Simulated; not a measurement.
Spin states of iminoborane, started from a rough parent molecule geometry. Each multiplicity (1, 3) was relaxed separately from this start (or a copy with other small noise):

```xyz
4

B      0.5732    -0.0035     0.0390
N     -0.6482    -0.0282    -0.0328
H      1.6818     0.0578     0.0427
H     -1.6068    -0.0261    -0.0489
```

Charge 0. Energies are electronic, without zero-point terms. Runs at multiplicity 5 are not shown (unconverged, doubtful or too high), so this orders the listed states alone. The multiplicity alone is fixed; the spatial state is the one that the search reached.

Problem. What spin state does CAM-B3LYP/def2-TZVP (unrestricted) prefer here?

Solution. Singlet < triplet. The singlet lies lowest; the triplet follows 95.3 kcal/mol above it.

```tsv
state	ΔE (kcal/mol)	<S²>	point group	bonding	Hessian
singlet	0.0	0.00	C∞v	same bonds	minimum
triplet	95.3	2.00	C1	same bonds	minimum
```

- singlet: Distances (Å): B1–N2 1.228, B1–H3 1.167, N2–H4 0.992; angles (°): N2–B1–H3 180.0, B1–N2–H4 180.0.
- triplet: Bond lengths (Å): B1–N2 1.380, B1–H3 1.208, N2–H4 1.012; angles (°): N2–B1–H3 114.5, B1–N2–H4 138.5. This slightly non-planar minimum was reached by displacing a saddle point along its imaginary mode (137i cm⁻¹) and relaxing again.
